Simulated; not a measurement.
Reactions of C2H7BFNSi, SMILES `NB(F)C=C[SiH3]`.

Isolated molecules relaxed with PBE0-D4/def2-TZVP; ΔE leaves out vibrations. CCSD(T)/CBS adds triple-zeta CCSD(T) − MP2 to the extrapolated MP2 energy (def2 sets, frozen cores). This one scheme is used for every species, atoms too. Double bonds are as drawn, so ΔE can hold a change between cis and trans. Open shells (•) are unrestricted, without spin–orbit coupling. Spin–orbit coupling would lower the free atoms: a little for B, C, F, Si. Bonds to Br, Ge are less sure, by a few kJ/mol each and by 10 to 20 or more in all where they break to atoms, as the def2 sets lack core-valence functions. Scalar relativity is left out up to krypton. Each species was taken in one conformer, which may not be the lowest.

Q: Order these by ΔE at CCSD(T)/CBS, lowest first. (Estimate.)
A. `NB(F)/C=C/[SiH3]` + `[OH][GeH3]` → `NB(F)[O][GeH3]` + `C=C[SiH3]`
B. `NB(F)/C=C/[SiH3]` + `CCl` → `[SiH3]/C=C\CCl` + `NBF`
C. `NB(F)/C=C/[SiH3]` + CH₃SH → `CSB(N)F` + `C=C[SiH3]`
D. `NB(F)/C=C/[SiH3]` + HBr → `NB(F)Br` + `C=C[SiH3]`
E. `NB(F)/C=C/[SiH3]` → B• + 2 C• + F• + 7 H• + N• + Si•
F. `NB(F)/C=C/[SiH3]` → `B/C=C\[SiH](N)F`

A: A (-26.5 kcal/mol), D (-13.6 kcal/mol), C (-9.6 kcal/mol), B (+10.7 kcal/mol), F (+16.7 kcal/mol), E (+1222.2 kcal/mol).

Largest T1 diagnostic: 0.014, for B•.

Wall-clock times of runs on species here (2 to 13 atoms): PBE0-D4/def2-TZVP relaxation (12 runs), 2.2 to 91 s each; PBE0-D4/def2-TZVP vibrational analysis (9 runs), 3.5 s to 3.3 min each. They ran on 2 to 4 threads of various AMD EPYC, Arm Neoverse and Intel Xeon processors (where recorded). Some hosts were shared, and the program was a development build.
